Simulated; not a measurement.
Program: an electronic-structure code.

input.yaml

```yaml
crystal:
  periodic: [false, false, false]
  atoms:
    - { symbol: C, position_ang: [-0.7531, -1.6984, 0.0513] }
    - { symbol: Si, position_ang: [0.3732, -0.2214, 0.0538] }
    - { symbol: C, position_ang: [1.3446, -0.1905, -1.5269] }
    - { symbol: "N", position_ang: [-0.3763, 1.2772, 0.2085] }
    - { symbol: P, position_ang: [-1.0955, 1.52, 1.7447] }
    - { symbol: H, position_ang: [-0.2632, -2.5796, -0.1052] }
    - { symbol: H, position_ang: [-1.3291, -1.7275, 0.9837] }
    - { symbol: H, position_ang: [-1.4901, -1.541, -0.7797] }
    - { symbol: H, position_ang: [1.3189, -0.3391, 1.2382] }
    - { symbol: H, position_ang: [2.0928, 0.6393, -1.4869] }
    - { symbol: H, position_ang: [1.9344, -1.1204, -1.6074] }
    - { symbol: H, position_ang: [0.7521, -0.0725, -2.3735] }
    - { symbol: H, position_ang: [-1.2134, 1.3694, -0.5261] }
    - { symbol: H, position_ang: [0.0812, 1.7413, 2.5018] }
    - { symbol: H, position_ang: [-0.6031, -1.5984, 0.0513] }
basis:
  gaussian: { orbitals: "6-31G*" }
hamiltonian:
  xc: cam_b3lyp
neb:
  order_check: false
  images: 5
  f_tol: 0.05
  max_iterations: 8
  final_atoms:
    - { symbol: C, position_ang: [-0.7531, -1.6984, 0.0513] }
    - { symbol: Si, position_ang: [0.3732, -0.2214, 0.0538] }
    - { symbol: C, position_ang: [1.3446, -0.1905, -1.5269] }
    - { symbol: "N", position_ang: [-0.3763, 1.2772, 0.2085] }
    - { symbol: P, position_ang: [-1.0955, 1.52, 1.7447] }
    - { symbol: H, position_ang: [-0.2632, -2.5796, -0.1052] }
    - { symbol: H, position_ang: [-1.3291, -1.7275, 0.9837] }
    - { symbol: H, position_ang: [-1.4901, -1.541, -0.7797] }
    - { symbol: H, position_ang: [1.3189, -0.3391, 1.2382] }
    - { symbol: H, position_ang: [2.0928, 0.6393, -1.4869] }
    - { symbol: H, position_ang: [1.9344, -1.1204, -1.6074] }
    - { symbol: H, position_ang: [0.7521, -0.0725, -2.3735] }
    - { symbol: H, position_ang: [-1.2134, 1.3694, -0.5261] }
    - { symbol: H, position_ang: [-0.99405, 0.19757, 2.24239] }
    - { symbol: H, position_ang: [-2.45336, 1.37776, 1.39856] }
  initial_path: idpp
```

Command:

```bash
$ dft run input.yaml --threads 2 --pin off --max-ram 3072MiB --backend cpu --events-out ev --progress --plain --runs-dir out
```

**Question.** What happens when this is run, and what is wrong with the input?

**Answer.** The last atom was typed 0.18 Å from the first. The program accepted the input, but its numbers aren't properties of this system. The calculation hadn't finished when its time ran out.

```
WARN: NEB end point (image 0): max|allowed force component| = 1.668e3 eV/Å (the criterion of neb.relax_end_points is 1.000e-2). That is over neb.f_tol: it is no minimum, so the barrier can be far off. Relax it first
WARN: NEB end point (image 6): max|allowed force component| = 3.804e0 eV/Å (the criterion of neb.relax_end_points is 1.000e-2). That is over neb.f_tol: it is no minimum, so the barrier can be far off. Relax it first
NEB iter   1: max|band force component| = 2.505e1 eV/Å  barrier→ = 0.0000 eV  barrier← = 235.5716 eV  Δτ_max = 0.2000 Å  (205 SCF iters)
NEB iter   2: max|band force component| = 2.836e0 eV/Å  barrier→ = 0.0000 eV  barrier← = 235.5716 eV  Δτ_max = 0.2000 Å  (160 SCF iters)
NEB iter   3: max|band force component| = 2.761e0 eV/Å  barrier→ = 0.0000 eV  barrier← = 235.5716 eV  Δτ_max = 0.1004 Å  (156 SCF iters)
Error: SIGTERM received: run cancelled behind 228 evaluations of the mean field
```

Time and hardware: the CAM-B3LYP/6-31G* path search behind this (15 atoms in its input) was stopped at its time limit after 90 s of wall time on 2 threads of Arm Neoverse V1, with a peak memory of 0.3 GiB. The host was shared with other jobs. The program was a development build.
